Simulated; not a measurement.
Start from `BNC[CH2][AlH2]` and change one atom or group to get `BNCO`.

PBE0-D4/def2-TZVP geometries, multiplicity 1. Each molecule was computed in one conformer, which needn't be the lowest.

```tsv
property	`BNC[CH2][AlH2]`
HOMO–LUMO gap (B3LYP/def2-TZVPP) / eV	6.14
LUMO energy (PBE0/def2-TZVPP) / eV	-0.80
LUMO energy (B3LYP/def2-TZVPP) / eV	-1.01
LUMO energy (ωB97M-V/def2-TZVPP) / eV	1.05
HOMO energy (PBE/def2-TZVPP) / eV	-6.16
HOMO–LUMO gap (PBE0/def2-TZVPP) / eV	6.55
```

Problem. Give the same properties after the change, and the shifts. (An estimate is asked.)

Solution. The calculation gave: 
| property | `BNCO` | shift |
| --- | --- | --- |
| HOMO–LUMO gap (B3LYP/def2-TZVPP) / eV | 7.66 | 1.52 |
| LUMO energy (PBE0/def2-TZVPP) / eV | -0.07 | 0.73 |
| LUMO energy (B3LYP/def2-TZVPP) / eV | -0.31 | 0.70 |
| LUMO energy (ωB97M-V/def2-TZVPP) / eV | 1.72 | 0.67 |
| HOMO energy (PBE/def2-TZVPP) / eV | -6.70 | -0.54 |
| HOMO–LUMO gap (PBE0/def2-TZVPP) / eV | 8.15 | 1.60 |

With PBE0 the HOMO falls by 0.87 eV and the LUMO rises by 0.73 eV, so the gap widens by about 1.60 eV. PBE moves the HOMO by -0.54 eV and ωB97M-V by -1.05 eV.

B3LYP here is the variant with VWN-RPA as its local correlation; programs differ in this.

Positive LUMOs are unbound, so they and the gaps depend on the basis.

Wall-clock times of runs on species here (10 to 14 atoms): PBE0-D4/def2-TZVPP single point (2 runs), 2.9 to 3.6 s each on 2 to 4 threads; B97M-V/def2-TZVPP single point, 9.5 s on 2 threads; PBE0-D4/def2-TZVP relaxation (2 runs), 27 to 30 s each on 2 to 4 threads; PBE0-D4/def2-TZVP vibrational analysis, 1.9 min on 2 threads. The processor was Arm Neoverse V1. The hosts were shared, so the times are rough. The program was a development build.
